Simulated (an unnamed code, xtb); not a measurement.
One start, two levels: C3H9B2, drawn as BB[C@H]([CH2])C.

```xyz
14

B      0.1445     1.9614    -0.9169
C     -1.2835    -0.3066     1.1180
C      1.0306    -1.0180     0.4052
C     -0.3976    -0.7132    -0.0579
B     -0.4198     0.4204    -1.1903
H      0.5776     2.2584     0.1410
H      0.1116     2.7623    -1.7841
H     -1.3976    -1.1513     1.8304
H     -0.8697     0.5750     1.6540
H      1.0199    -1.8489     1.1425
H      1.6570    -1.3320    -0.4576
H      1.4942    -0.1279     0.8827
H     -0.8239    -1.6365    -0.5058
H     -0.8433     0.1564    -2.2611
```
Charge 0, spin multiplicity 2.

With GFN2-xTB as run in xtb the first stationary point (minimum) lies 40.3 kcal/mol below the start; it rearranges (formed C2–B5); point group C1.

Problem. What does PBE-D3(BJ)/def2-TZVP, unrestricted as run in the unnamed code give from the same start?

Solution. A different structure: the first stationary point (minimum) lies 47.7 kcal/mol below the start; it rearranges (formed B1–C4, C2–B5); point group C1.
Distances (Å): B1–C4 1.777, B1–B5 1.723, B1–H6 1.210, B1–H7 1.199, C2–C4 1.564, C2–B5 1.525, C2–H8 1.092, C2–H9 1.095, C3–C4 1.531, C3–H10 1.103, C3–H11 1.099, C3–H12 1.097, C4–B5 1.726, C4–H13 1.096 (the first ones only); angles (°): C4–B1–B5 59.1, C4–B1–H6 111.2, C4–B1–H7 116.9, B5–B1–H6 109.7, B5–B1–H7 123.4, H6–B1–H7 120.9, C4–C2–B5 67.9, C4–C2–H8 117.9, C4–C2–H9 109.8, B5–C2–H8 120.3, B5–C2–H9 120.0, H8–C2–H9 112.8, C4–C3–H10 108.1, C4–C3–H11 112.4 (the first ones only). GFN2-xTB: This xTB method has no spin polarisation; the multiplicity only sets the occupations.
PBE-D3(BJ): Another start of this set ends 18.7 kcal/mol lower at this level (bonds 1 B–B, 4 B–C, 4 B–H, 1 C–C, 6 C–H; C1).
PBE-D3(BJ): <S²> = 0.75. Bonds are judged by distance (1.2 times the sum of covalent radii, 1.32 for bridging hydrogen, 1.5 where pieces are held stiffly; atoms across a flat four-ring of two O, N, S or halogen bridges, and doubly bridged s-block atoms, are not joined).
